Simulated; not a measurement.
Ge VII, configuration [Ar] 3d8.

Calculated with a radial shooting solver on a logarithmic mesh with Libxc functionals: scalar-relativistic Kohn-Sham, PBE, spin-unpolarised, spherical densities, point nucleus.

Energy parts (eV):
total: -56798.755
kinetic: 57837.906
electron-nucleus: -134068.673
Hartree: 21505.882
exchange-correlation: -2073.870

Orbitals (lengths in bohr, moments of r in powers of bohr; <r^-3> diverges for s and p1/2; r(90%) holds 90 % of the orbital's charge):
| orbital | occ. | eigenvalue (eV) | <1/r> | <r^-3> | <r> | r(90%) |
|---|---|---|---|---|---|---|
| 1s | 2 | -11072.82 | 32.38 | - | 0.04700 | 0.0840 |
| 2s | 2 | -1484.014 | 7.108 | - | 0.2100 | 0.325 |
| 2p | 6 | -1310.934 | 6.968 | 994.6 | 0.1837 | 0.300 |
| 3s | 2 | -274.2097 | 2.328 | - | 0.6123 | 0.911 |
| 3p | 6 | -220.7427 | 2.189 | 142.3 | 0.6276 | 0.957 |
| 3d | 8 | -132.8736 | 1.924 | 16.49 | 0.6551 | 1.07 |
| 4s | 0 | -85.5988 | 0.8667 | - | 1.554 | 2.23 |
| 4p | 0 | -71.6147 | 0.7877 | 23.00 | 1.695 | 2.45 |

The highest occupied level is 3d at -132.87 eV. Summed over all electrons, <r^2> = 8.190 bohr^2, which gives a Langevin (diamagnetic) susceptibility term of -6.49 x 10^-6 cm^3/mol. The density falls to 0.001 e/bohr^3 at r = 2.07 bohr.

Timing: the calculation behind this took 0.08 s (wall time) on one thread (processor not recorded).
